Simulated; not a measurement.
Gas-phase electronic energies from the program, PBE0-D4/def2-TZVP geometries. CCSD(T)/CBS adds triple-zeta CCSD(T) − MP2 to the extrapolated MP2 energy (def2 sets, frozen cores). Functionals use def2-TZVPP. B3LYP here is the variant with VWN-RPA as its local correlation; programs differ in this. For Ga outer-core shells are correlated without core-valence functions, which leaves a few kJ/mol of doubt a bond. Scalar relativity is left out up to krypton. One conformer a species, not always the lowest. Close contacts that the SMILES don't draw, and that count in the energies: Ga···F 2.19 Å in `FC[O][GaH][F]`.

Consider the ligand exchange at a Ga–O bond: `FC[O][GaH][F]` + `CC(C)N` → `CC(C)[NH][GaH][F]` + `OCF`.

`FC[O][GaH][F]`:

```xyz
8

F    -0.186   -0.317   -1.205
C    -1.171    0.072   -0.177
O    -0.502    0.044    0.979
Ga    1.250   -0.151    0.443
F     1.978    1.388    0.037
H    -1.500    1.065   -0.503
H    -1.960   -0.682   -0.262
H     2.089   -1.418    0.687
```

`CC(C)N`:

```xyz
13

C    -0.771   -0.767    0.863
C     0.338   -0.049    0.116
C     0.105   -0.078   -1.383
N     0.382    1.339    0.560
H    -0.598   -0.746    1.943
H    -1.731   -0.283    0.666
H    -0.836   -1.813    0.556
H     1.282   -0.582    0.321
H     0.064   -1.105   -1.753
H     0.907    0.438   -1.917
H    -0.838    0.420   -1.625
H     0.563    1.389    1.555
H     1.132    1.837    0.096
```

`CC(C)[NH][GaH][F]`:

Z-matrix (Å, degrees):
```
C
C 1 1.522
H 1 1.093 2 110.3
H 1 1.093 2 110.9 3 -119.6
H 1 1.093 2 111.1 3 120.5
C 2 1.516 1 111.0 3 -60.1
N 2 1.449 1 111.0 3 63.4
H 2 1.101 1 107.7 3 -177.5
H 6 1.093 2 111.5 1 -177.8
H 6 1.091 2 110.6 1 -57.9
H 6 1.095 2 110.7 1 61.5
Ga 7 1.803 2 131.2 1 -122.2
H 7 1.010 2 113.2 1 54.7
F 12 1.764 7 109.6 2 177.7
H 12 1.542 7 132.8 2 -2.9
```

`OCF`:

Z-matrix (Å, degrees):
```
C
F 1 1.381
O 1 1.370 2 111.1
H 1 1.091 2 107.8 3 -117.4
H 1 1.096 2 106.3 3 123.2
H 3 0.962 1 109.3 2 70.7
```

```csv
level,ΔE (kJ/mol)
PBE-D4,11.4
B3LYP-D4,13.6
B2PLYP,19.7
PBE0,15.3
HF/def2-TZVPP,28.6
CCSD(T)/def2-TZVPP,19.7
MP2/def2-QZVPP,14.2
SCS-MP2/def2-QZVPP,17.5
```

Q: What does CCSD(T)/CBS give? (Best estimate.)

A: The calculation gave: +13.8 kJ/mol. The listed levels differ from it by -2.4, -0.2, 5.9, 1.5, 14.8, 5.9, 0.4, 3.7 kJ/mol.

Largest T1 diagnostic among the species: 0.014.

In def2-TZVPP, CCSD(T) changes the Hartree–Fock value by −8.9 kJ/mol (the triples alone add +0.3 kJ/mol) and MP2 changes it by −11.1 kJ/mol. The D4 term adds −4.7 kJ/mol with B3LYP and −2.8 kJ/mol with PBE0; it sums over pairs of atoms, weighted by their polarisabilities, and B3LYP, whose exchange is more repulsive, gets the larger term.

CCSD(T)/CBS has its own doubt, a few kJ/mol and more with outer-core shells, so smaller differences from it don't rank the levels.

Wall-clock times of runs on species here (6 to 15 atoms): PBE-D4/def2-TZVPP single point (4 runs), 0.85 to 8.5 s each on 2 to 4 threads, plus one NVIDIA H100 GPU for one of the runs; PBE0-D4/def2-TZVPP single point (4 runs), 0.9 to 12 s each on 2 to 4 threads, plus one NVIDIA H100 GPU for one of the runs; B3LYP-D4/def2-TZVPP single point (4 runs), 1.1 to 15 s each on 2 to 4 threads, plus one NVIDIA H100 GPU for one of the runs; PBE0-D4/def2-TZVP relaxation (4 runs), 6.5 to 41 s each on 2 to 4 threads, plus one NVIDIA H100 GPU for one of the runs; CCSD(T)/def2-TZVPP single point (4 runs), 7.5 s to 1.7 min each on 2 to 4 threads, plus one NVIDIA H100 GPU for one of the runs; PBE0-D4/def2-TZVP vibrational analysis (3 runs), 24 s to 1.7 min each on 2 to 4 threads. They ran on various AMD EPYC, Arm Neoverse and Intel Xeon processors (where recorded). Some hosts and some GPUs were shared, and the program was a development build.
